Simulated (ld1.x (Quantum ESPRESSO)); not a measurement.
## Plane-wave convergence, TM potential for Eu

```json
{"Element": "europium", "Generator": "ld1.x (Quantum ESPRESSO) 7.5", "Type": "norm-conserving Troullier–Martins (Kleinman–Bylander form)", "Functional": "PBE", "Relativity": "scalar-relativistic", "Frozen core": "[Xe] 4f6", "Valence charge": "3", "Reference configuration": "5d1 6s2 6p0", "Partial waves": "6p (bound, empty): rc 3.50 bohr; 5d (bound): rc 2.45 bohr; 6s (bound): rc 3.45 bohr", "Local potential": "the s channel", "Core correction": "none"}
```

The pseudo-atom Hamiltonian at the reference potential is diagonalised in spherical Bessel functions j_l(qr) that vanish at 20 bohr, with q² up to the cutoff. All-electron valence levels (Ry): 6p -0.0981, 5d -0.1940, 6s -0.2984.

Problem. How do the lowest levels (Ry) of each channel move with the cutoff, and are there ghosts?

Solution.

```json
{"cutoff (Ry)": "8", "p #1": "-0.0978", "p #2": "0.0453", "d #1": "-0.1218", "d #2": "0.0508", "s #1": "-0.2978", "f #1": "0.0952", "Σ f·Δε (mRy)": "73.2"}
{"cutoff (Ry)": "10", "p #1": "-0.0979", "p #2": "0.0452", "d #1": "-0.1600", "d #2": "0.0479", "s #1": "-0.2982", "f #1": "0.0952", "Σ f·Δε (mRy)": "34.2"}
{"cutoff (Ry)": "12", "p #1": "-0.0979", "p #2": "0.0452", "d #1": "-0.1810", "d #2": "0.0467", "s #1": "-0.2983", "f #1": "0.0952", "Σ f·Δε (mRy)": "13.1"}
{"cutoff (Ry)": "18", "p #1": "-0.0980", "p #2": "0.0452", "d #1": "-0.1935", "d #2": "0.0461", "s #1": "-0.2984", "f #1": "0.0952", "Σ f·Δε (mRy)": "0.4"}
{"cutoff (Ry)": "21", "p #1": "-0.0980", "p #2": "0.0452", "d #1": "-0.1939", "d #2": "0.0461", "s #1": "-0.2984", "f #1": "0.0952", "Σ f·Δε (mRy)": "0.1"}
{"cutoff (Ry)": "25", "p #1": "-0.0980", "p #2": "0.0452", "d #1": "-0.1939", "d #2": "0.0461", "s #1": "-0.2984", "f #1": "0.0952", "Σ f·Δε (mRy)": "0.0"}
{"cutoff (Ry)": "400", "p #1": "-0.0980", "p #2": "0.0452", "d #1": "-0.1940", "d #2": "0.0461", "s #1": "-0.2984", "f #1": "0.0952", "Σ f·Δε (mRy)": "0.0"}
```

Result: no extra level below or beside the all-electron valence levels (p, d, s, f tested); 10 mRy is reached at 15 Ry and 1 mRy at 18 Ry.

The run behind this took 3.1 s (wall time) on one thread (processor not recorded).
